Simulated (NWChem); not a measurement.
```tsv
	SMILES	formula	geometry optimised at
A	[CH3][Ge]([F])([F])[F]	CH3F3Ge	PBE0/def2-SVP
B	FC(C)(F)F	C2H3F3	PBE0/def2-SVP
C	[CH3][Zr]([F])([F])[F]	CH3F3Zr	PBE0/def2-SVP
D	[CH3][Ti]([F])([F])[F]	CH3F3Ti	PBE0/def2-SVP
```

**Question.** Rank by lowest singlet excitation energy, lowest first, as NWChem gives it at PBE/def2-SVPD, TDA; def2 core potentials past Kr.

**Answer.** D (3.91 eV), C (4.98 eV), A (8.05 eV), B (9.34 eV)
